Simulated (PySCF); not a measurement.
Calculation: ωB97X-D3(BJ)/def2-TZVP // B3LYP-D3(BJ)/def2-SVP run with PySCF. Isolated molecules, 0 K electronic values unless said otherwise. One relaxed conformer stands for a flexible species; it need not be the lowest. Delta-SCF ions had no search for a lower state. Excitations are Tamm–Dancoff values on a coarser integration grid. The basis has no diffuse functions, so Rydberg states are missing or too high.

Reference species (SMILES): `C[CH2][Sn]([CH2]C)([CH2]C)[CH2]C` (neutral, multiplicity 1).

vertical ionisation energy (Delta-SCF): 8.99 eV
HOMO: -9.32 eV
S1–T1 gap (TDA): 0.72 eV
T1 excitation (TDA): 6.47 eV

Changed species: `C[CH2][SnH]([CH2]C)[CH2]C` (1 of 4 C2H5 replaced by H; the reference has 0 of 4 C2H5 replaced by H).

**Question.** What does the change do to the vertical ionisation energy (Delta-SCF), HOMO, S1–T1 gap (TDA) and T1 excitation (TDA)?

**Answer.** the vertical ionisation energy (Delta-SCF) goes up by 0.15 eV, to 9.14 eV; the HOMO falls by 0.15 eV, to -9.47 eV; the S1–T1 gap (TDA) rises by 0.11 eV, to 0.83 eV; the T1 excitation (TDA) goes up by 0.02 eV, to 6.49 eV.
